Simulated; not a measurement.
input.yaml

```yaml
accuracy: low
crystal:
  lattice:
    - [10.47, 0.0, 0.0]
    - [5.235, 7.403408, 0.0]
    - [0.0, 0.0, 16.935605]
  atoms:
    - { symbol: Li, position: [0.0, 0.0, 0.0590472] }
    - { symbol: Li, position: [0.3333333, 0.0, 0.0590472] }
    - { symbol: Li, position: [0.6666667, 0.0, 0.0590472] }
    - { symbol: Li, position: [0.0, 0.3333333, 0.0590472] }
    - { symbol: Li, position: [0.3333333, 0.3333333, 0.0590472] }
    - { symbol: Li, position: [0.6666667, 0.3333333, 0.0590472] }
    - { symbol: Li, position: [0.0, 0.6666667, 0.0590472] }
    - { symbol: Li, position: [0.3333333, 0.6666667, 0.0590472] }
    - { symbol: Li, position: [0.6666667, 0.6666667, 0.0590472] }
    - { symbol: Li, position: [-0.1666667, 0.3333333, 0.204764] }
    - { symbol: Li, position: [0.1666667, 0.3333333, 0.204764] }
    - { symbol: Li, position: [0.5, 0.3333333, 0.204764] }
    - { symbol: Li, position: [-0.1666667, 0.6666667, 0.204764] }
    - { symbol: Li, position: [0.1666667, 0.6666667, 0.204764] }
    - { symbol: Li, position: [0.5, 0.6666667, 0.204764] }
    - { symbol: Li, position: [-0.1666667, 1.0, 0.204764] }
    - { symbol: Li, position: [0.1666667, 1.0, 0.204764] }
    - { symbol: Li, position: [0.5, 1.0, 0.204764] }
    - { symbol: Li, position: [0.0, 0.0, 0.3504808] }
    - { symbol: Li, position: [0.3333333, 0.0, 0.3504808] }
    - { symbol: Li, position: [0.6666667, 0.0, 0.3504808] }
    - { symbol: Li, position: [0.0, 0.3333333, 0.3504808] }
    - { symbol: Li, position: [0.3333333, 0.3333333, 0.3504808] }
    - { symbol: Li, position: [0.6666667, 0.3333333, 0.3504808] }
    - { symbol: Li, position: [0.0, 0.6666667, 0.3504808] }
    - { symbol: Li, position: [0.3333333, 0.6666667, 0.3504808] }
    - { symbol: Li, position: [0.6666667, 0.6666667, 0.3504808] }
    - { symbol: Cl, position: [0.5342127, 0.5665635, 0.4455468] }
basis:
  ecutwfc: 420.0
kpoints:
  mp_grid: { grid: [2, 2, 1] }
hamiltonian:
  xc: pbesol
scf:
  occupations: { method: fermi_dirac, width: 0.1 }
  lower_state_search: "off"
relax:
  f_tol: 0.08
  max_steps: 25
  adjacent_minimum: "off"
  constraints: [{ sites: [0, 1, 2, 3, 4, 5, 6, 7, 8] }]
output:
  write_density: true
  write_potential: true
  elf: true
  volumetric_format: npy
```

Launched with:

```bash
$ dft run input.yaml --threads 2 --pin off --max-ram 5120MiB --backend cpu --events-out ev --progress --plain --runs-dir out
```

Hardware: 2 threads of Intel(R) Xeon(R) Platinum 8488C (Sapphire Rapids) (shared host).

Problem. Roughly how long does this run take, and how much memory?

Solution. 72 s, with a peak of 1.9 GiB, for 8 ionic steps.
